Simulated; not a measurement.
Saddle point of C₂H₆FSi, doublet (SiH₃F ([F][SiH3]) + C₂H₃ ([CH][CH2]) → SiH₂F ([F][SiH2]) + C₂H₄ (C=C); bonds formed: H1–C4; bonds broken: H1–Si2), PBE0-D4/def2-TZVP structure:

H1  (0.449, 0.007, 0.545)
Si2  (1.585, -0.937, -0.003)
F3  (1.111, -1.404, -1.464)
C4  (-0.951, 0.897, 0.686)
C5  (-1.704, 0.821, -0.381)
H6  (1.753, -2.152, 0.835)
H7  (2.881, -0.225, -0.148)
H8  (-1.053, 1.418, 1.629)
H9  (-1.415, 0.228, -1.246)
H10  (-2.657, 1.347, -0.452)
(Å)

Energies are electronic, without zero-point energy. Barriers and step energies count from the start structure reached by relaxing down the imaginary mode; all methods use the PBE0-D4 structures, on which another method's saddle can fall below an end. Program: an electronic-structure code. Basis: def2-TZVPP, with def2-QZVPP for the basis limit. Cores are frozen in the correlated methods; orbitals are unrestricted. B3LYP uses VWN-RPA correlation. Extrapolation: Hartree–Fock as exp(−7.88 √X), correlation as X^−2.97.

```csv
method,barrier (kcal/mol),step energy (kcal/mol)
SPW92,-4.12,-23.14
PBE-D4,?,-21.22
BLYP-D4,2.27,-19.50
r2SCAN-D4,3.99,-18.06
B97M-V,?,-18.40
PBE0-D4,3.61,-20.20
B3LYP-D4,?,-18.98
r2SCAN0-D4,5.56,-17.80
BHLYP-D4,7.38,-17.36
CAM-B3LYP-D4,5.66,-18.68
wB97X-V,5.72,-18.31
wB97M-V,6.41,-18.19
B2PLYP,6.34,-19.04
PBE-QIDH,6.35,-20.05
RPA on PBE,8.22,-19.12
HF,15.87,-11.51
MP2,8.25,-25.82
CCSD,8.76,-17.87
CCSD(T),7.58,-18.61
```

Problem. Fill in the withheld barriers. (Judge from chemistry; the value comes from the calculation.)

Solution. Computed: B3LYP-D4 4.29; PBE-D4 0.80; B97M-V 4.10 kcal/mol. Each is the energy of the saddle less that of the start structure, by the same method.

For comparison, the barrier by CCSD(T) at an estimated basis limit (MP2 extrapolated from triple and quadruple zeta, plus CCSD(T) − MP2 in triple zeta) is 7.16 kcal/mol.

No T1 diagnostic of these runs exceeds 0.031. ⟨S²⟩ of the unrestricted Hartree–Fock references: 0.75 to 0.96 (a pure state has 0.75). The unrestricted reference is spin-contaminated, which hurts MP2 most. The start structure is not quite a true minimum (one mode of 41i cm⁻¹). The end structure is not quite a true minimum (one mode of 34i cm⁻¹).

Radical steps of this kind take place in plasma deposition and etching.

Labels in which every atom is bracketed show which atoms are joined, not bond orders.

For scale, one of the runs: CCSD(T)/def2-TZVPP, 219 basis functions, launched by `dft run in.yaml --threads 8 --pin off --events-out ev --progress --plain --max-ram 19148MiB`. Time: 41 s of wall clock on 8 CPU threads of an AMD EPYC 9R45; the host was shared. Peak host memory: 9 GiB.
